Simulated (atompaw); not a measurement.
# Sn: PAW (atompaw) pseudisation with PBE, scalar-relativistic reference atom.

Sn, PAW, made with atompaw 4.2.0.5 (PBE, scalar-relativistic). Core [Kr] 4d10, reference 5s2 5p0 (charge +2). Waves: 5s (bound): rc 2.00 bohr; 5s channel at 1.3 Ry: rc 2.00 bohr; 5p (bound, empty): rc 2.25 bohr; 5p channel at -0.75 Ry: rc 2.25 bohr. Local part: troulliermartins scheme with l = 2 at 0 Ry, radius 2.05 bohr. Core correction: smooth core density matched at 2.05 bohr. Augmentation charge: besselshape compensation charge, radius 2.05 bohr; PAW radius 2.25 bohr; waves and projectors: custom polynom2 7 10 vanderbiltortho.

All-electron outer shells of the reference configuration (PBE, scalar-relativistic, ld1.x):

```
shell  level (eV)  outermost node (bohr)  outermost maximum (bohr)
   5s      -26.09                   0.98                      1.94
   5p      -17.79                   1.08                      2.31
```

(1) Does this generation succeed?

Answers

(1) No. atompaw 4.2.0.5 stopped with "atompaw: The overlap operator has at least one negative eigenvalue!": the overlap operator built from these waves and projectors is not positive definite.

Time and hardware: the atompaw run behind this lasted 1.8 s of wall time on one thread (processor not recorded).
